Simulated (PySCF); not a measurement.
Compound: CH₁₄GeNPSi₃.
SMILES with atom numbers: `[SiH3:1][CH2:2][GeH2:3][N:4]([SiH3:5])[SiH2:6][PH2:7]` (hydrogens: H8, H9, H10 on Si1; H11, H12 on C2; H13, H14 on Ge3; H15, H16, H17 on Si5; H18, H19 on Si6; H20, H21 on P7)

A GFN2-xTB structure was refined with PBE0-D3(BJ)/def2-SVP geometry optimisation, gas phase (PySCF). Its GFN2-xTB values:

```json
{"coordinate": "Si1–C2", "GFN2-xTB": "1.902 Å"}
{"coordinate": "Si1–H8", "GFN2-xTB": "1.468 Å"}
{"coordinate": "C2–Ge3", "GFN2-xTB": "1.968 Å"}
{"coordinate": "C2–H11", "GFN2-xTB": "1.091 Å"}
{"coordinate": "Ge3–N4", "GFN2-xTB": "1.840 Å"}
{"coordinate": "Ge3–H13", "GFN2-xTB": "1.516 Å"}
{"coordinate": "N4–Si5", "GFN2-xTB": "1.737 Å"}
{"coordinate": "N4–Si6", "GFN2-xTB": "1.728 Å"}
{"coordinate": "Si5–H15", "GFN2-xTB": "1.464 Å"}
{"coordinate": "Si6–P7", "GFN2-xTB": "2.235 Å"}
{"coordinate": "Si6–H18", "GFN2-xTB": "1.468 Å"}
{"coordinate": "P7–H20", "GFN2-xTB": "1.381 Å"}
{"coordinate": "P7–H21", "GFN2-xTB": "1.381 Å"}
{"coordinate": "Si1–C2–Ge3", "GFN2-xTB": "112.9°"}
{"coordinate": "C2–Ge3–N4", "GFN2-xTB": "110.2°"}
{"coordinate": "Ge3–N4–Si5", "GFN2-xTB": "118.0°"}
{"coordinate": "Ge3–N4–Si6", "GFN2-xTB": "118.4°"}
{"coordinate": "N4–Si6–P7", "GFN2-xTB": "109.9°"}
{"coordinate": "Si5–N4–Si6", "GFN2-xTB": "122.0°"}
{"coordinate": "Si1–C2–Ge3–N4", "GFN2-xTB": "-56°"}
{"coordinate": "C2–Ge3–N4–Si5", "GFN2-xTB": "-68°"}
{"coordinate": "Ge3–N4–Si6–P7", "GFN2-xTB": "-131°"}
```

Question: How do these coordinates change at the PBE0-D3(BJ)/def2-SVP level?

Answer: 
```tsv
coordinate	PBE0-D3(BJ)/def2-SVP (Å or °)	change
P7–H21	1.431	+0.050
P7–H20	1.431	+0.050
Si6–P7	2.272	+0.037
Si5–H15	1.495	+0.031
Si1–H8	1.496	+0.028
Ge3–H13	1.542	+0.026
Ge3–N4	1.866	+0.026
Si6–H18	1.493	+0.025
N4–Si6	1.749	+0.021
Si1–C2	1.886	-0.016
C2–Ge3	1.953	-0.015
N4–Si5	1.751	+0.014
C2–H11	1.102	+0.011
Ge3–N4–Si6	121.9	+3.5
Si5–N4–Si6	119.6	-2.4
C2–Ge3–N4	108.7	-1.5
Si1–C2–Ge3	111.9	-1.0
Ge3–N4–Si5	118.5	+0.5
N4–Si6–P7	110.2	+0.3
Si1–C2–Ge3–N4	-39	+17
Ge3–N4–Si6–P7	-119	+12
C2–Ge3–N4–Si5	-72	-4
```

The energy falls by 0.264 eV over 19 energy and gradient evaluations, the largest force component goes from 0.0257 to 1.9e-04 Eh/bohr, and the atoms move by 0.451 Å rms after alignment. Among the bonds, P7–H20 and P7–H21 change most and about equally (+0.050 Å). Bonds longer at the end by more than 0.005 Å: 18 of 20; shorter: 2. Among the dihedrals that turn most is Si5–N4–Si6–H19, from -89° to -62°. Rotational constants go from 990.8, 604.4, 485.6 to 976.9, 604.9, 497.9 MHz.

The run used 202 basis functions and 120 SCF cycles in all.

Not checked by PBE0-D3(BJ)/def2-SVP frequencies. One conformer, not necessarily the lowest.

The PBE0-D3(BJ)/def2-SVP geometry optimisation behind this (21 atoms in its input) took 7.8 min (wall time) on one thread (processor not recorded).
